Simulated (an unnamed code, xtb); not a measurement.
Ranking isomers of C4H11Si+

8 gas-phase structures of C4H11Si+, found in a search over its isomers (lower ones may exist). Each was relaxed with GFN2-xTB; where two conformers were screened, the lower at r2SCAN-D4/def2-SVP is listed:

A. `CC(C)C[SiH2+]`, a singlet
B. a singlet given by its coordinates
C. `CC[C@H](C)[SiH2+]`, a singlet
D. `CC(C)(C)[SiH2+]`, a singlet
E. `CC[Si+](C)C`, a singlet
F. `CC[SiH+]CC`, a singlet
G. `C[SiH+]C(C)C`, a singlet
H. `CCC[SiH+]C`, a singlet

B (Å):

```yaml
atoms:
  - { symbol: C, position_ang: [-1.2112, 0.3549, -0.0643] }
  - { symbol: C, position_ang: [-0.1674, -0.4661, -0.6940] }
  - { symbol: C, position_ang: [1.2102, -0.3155, -0.2057] }
  - { symbol: C, position_ang: [-0.4721, -1.3319, -1.7398] }
  - { symbol: Si, position_ang: [-0.1888, -0.1928, -3.4422] }
  - { symbol: H, position_ang: [-2.1063, 0.4355, -0.6757] }
  - { symbol: H, position_ang: [-0.8484, 1.3426, 0.2128] }
  - { symbol: H, position_ang: [-1.5064, -0.1329, 0.8697] }
  - { symbol: H, position_ang: [1.5485, 0.7155, -0.3274] }
  - { symbol: H, position_ang: [1.2396, -0.5026, 0.8696] }
  - { symbol: H, position_ang: [1.9083, -0.9873, -0.6980] }
  - { symbol: H, position_ang: [-1.5122, -1.6239, -1.8323] }
  - { symbol: H, position_ang: [0.2200, -2.1497, -1.9046] }
  - { symbol: H, position_ang: [-1.1256, 0.9143, -3.2839] }
  - { symbol: H, position_ang: [-0.5370, -1.1900, -4.4434] }
  - { symbol: H, position_ang: [1.2151, 0.1962, -3.3745] }
```

Close contacts (Å): C1–C2 1.47, C2–C3 1.47, C2–C4 1.39, C4–Si5 2.07, C1–H6 1.09, C1–H7 1.09, C1–H8 1.09, C3–H9 1.09, C3–H10 1.09, C3–H11 1.09, C4–H12 1.08, C4–H13 1.08, Si5–H14 1.46, Si5–H15 1.46, Si5–H16 1.46.

Estimate their order in r2SCAN-D4/def2-SVP energy at these geometries, lowest first.

Calculated order at r2SCAN-D4/def2-SVP: E (0.0), B (17.0), H (17.8), G (19.4), F (22.1), A (36.3), C (38.0), D (38.6) kcal/mol. Less than 1 kcal/mol parts B and H; C and D, so the order within those pairs means little.

Energies above the lowest of each column, in kcal/mol; the last columns are at PBE0-D3(BJ)/def2-SVP geometries and were run for some of them only (a dash: not run or not comparable):

| structure | GFN2-xTB | HF/STO-3G | r2SCAN-D4/def2-SVP | PBE0-D3(BJ)/def2-SVP | CCSD(T)/def2-SVP + ΔMP2/def2-TZVPP |
| --- | --- | --- | --- | --- | --- |
| E | 1.5 | 0.0 | 0.0 | 0.0 | 0.0 |
| B | 3.0 | 38.9 | 17.0 | 21.2 | – |
| H | 0.0 | 17.3 | 17.8 | 14.4 | 14.3 |
| G | 2.2 | 18.5 | 19.4 | – | – |
| F | 4.4 | 19.3 | 22.1 | – | – |
| A | 0.0 | 35.6 | 36.3 | – | – |
| C | 3.6 | 36.1 | 38.0 | – | – |
| D | 3.6 | 37.7 | 38.6 | – | – |

CCSD(T)/def2-SVP + ΔMP2/def2-TZVPP puts E lowest of those it was run on; GFN2-xTB picks H. Some further structures that were screened fall inside this span and aren't listed. Flexible structures stand in one conformer each, not always the lowest. Frequencies (PBE0-D3(BJ)/def2-SVP) were run for E, H alone. ΔMP2 is the change of the MP2 energy from the smaller to the larger basis.

Over these structures GFN2-xTB departs from r2SCAN-D4/def2-SVP by 10.4 kcal/mol on average once a common shift is removed. The r2SCAN-D4/def2-SVP energy: about 2.7 s on a shared host (unnamed code).

Hardware used for the timed runs behind this: 2 threads of Arm Neoverse V1. The machines were shared with other jobs. The unnamed code was a development build.
